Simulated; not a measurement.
Reactions of C$_{3}$H$_{8}$OSi (`CC1(O)C[SiH2]1`).

Calculated with an electronic-structure code (gas phase, PBE0-D4/def2-TZVP geometries, no zero-point term in ΔE). CBS: MP2 limit from def2 TZ/QZ plus the TZ coupled-cluster correction, frozen cores. This one scheme is used for every species, atoms too. Functionals use def2-TZVPP. No spin–orbit coupling; open shells (•) take unrestricted orbitals. Spin–orbit coupling would lower the free atoms: a little for C, O, Si. Elements past krypton have def2 core potentials. For Hf, Se outer-core shells are correlated without core-valence functions, so the limit isn't a true one: a few kJ/mol of doubt a bond, and 10 to 20 or more in all where bonds break to atoms. Scalar relativity is left out up to krypton. Each species was taken in one conformer, which may not be the lowest.

| reaction | ωB97M-V (kcal/mol) | CCSD(T)/CBS(def2) (kcal/mol) |
| --- | --- | --- |
| `CC1(O)C[SiH2]1` → `CC(C)O[SiH]` | -25.5 | -24.9 |
| `CC1(O)C[SiH2]1` → `OC1([SiH3])CC1` | -2.2 | -1.6 |
| `CC1(O)C[SiH2]1` + HCl → `CC1(Cl)C[SiH2]1` + H₂O | -5.6 | -7.3 |
| `CC1(O)C[SiH2]1` + `OC[SeH]` → `COC[SeH]` + `OC1C[SiH2]1` | 12.7 | 13.4 |
| `CC1(O)C[SiH2]1` + H₂ → `OC1C[SiH2]1` + CH₄ | -12.5 | -11.8 |
| `CC1(O)C[SiH2]1` → `[CH2]` (triplet) + `OC1C[SiH2]1` | 108.6 | 108.5 |
| `CC1(O)C[SiH2]1` → `C1C[SiH2]CO1` | -20.4 | -20.0 |
| `CC1(O)C[SiH2]1` → 3 C• + 8 H• + O• + Si• | 1162.3 | 1158.9 |
| `CC1(O)C[SiH2]1` → `C=CCO[SiH3]` | -27.5 | -29.2 |
| `CC1(O)C[SiH2]1` + `[OH][Hf]([Cl])([Cl])[Cl]` → `C[O][Hf]([Cl])([Cl])[Cl]` + `OC1C[SiH2]1` | 13.9 | 14.4 |

Largest T1 diagnostic: 0.014, for `C[O][Hf]([Cl])([Cl])[Cl]`.

Wall-clock times of runs on species here (2 to 13 atoms): PBE0-D4/def2-TZVPP single point (16 runs), 0.05 to 13 s each on 2 to 4 threads; CCSD(T)/def2-TZVPP single point (16 runs), 0.1 s to 3.9 min each on 2 to 4 threads, plus one NVIDIA H100 GPU for one of the runs. They ran on various AMD EPYC, Arm Neoverse and Intel Xeon processors (where recorded). Some hosts and some GPUs were shared with other jobs. The program was a development build.
